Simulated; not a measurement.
Ti4+, 18 electrons, occupied as [Ne] 3p6 3d2 (not the ground configuration).

Calculated with a radial shooting solver on a logarithmic mesh with Libxc functionals: scalar-relativistic Kohn-Sham, BLYP, spin-polarised, spherical densities, point nucleus; open shells are filled with parallel spins first.

Energy parts (hartree):
total: -845.99821
kinetic: 853.22296
electron-nucleus: -1974.41634
Hartree: 315.62813
exchange-correlation: -40.43296

Orbitals (lengths in bohr, moments of r in powers of bohr; r(90%) holds 90 % of the orbital's charge):
orbital  occ.  eigenvalue (hartree)  <1/r>  r(90%)
1s down     1             -181.3378  21.81   0.124
1s up       1             -181.3373  21.81   0.124
2s up       1             -21.95799  4.549   0.505
2s down     1             -21.92538  4.554   0.504
2p up       3             -18.56760  4.455   0.476
2p down     3             -18.54223  4.460   0.475
3p up       3              -3.40895  1.346    1.54
3p down     3              -3.31265  1.340    1.55
3d up       2              -2.03629  1.112    1.81
3d down     0              -1.94591  1.100    1.85

The highest occupied level is 3d up at -55.410 eV. Summed over all electrons, <r^2> = 11.19 bohr^2, which gives a Langevin (diamagnetic) susceptibility term of -8.86 x 10^-6 cm^3/mol. Spin moment in Bohr magnetons: 2. The density falls to 0.001 e/bohr^3 at r = 2.69 bohr.

Time and hardware: the run behind this took 0.17 s of wall time on one thread (processor not recorded).
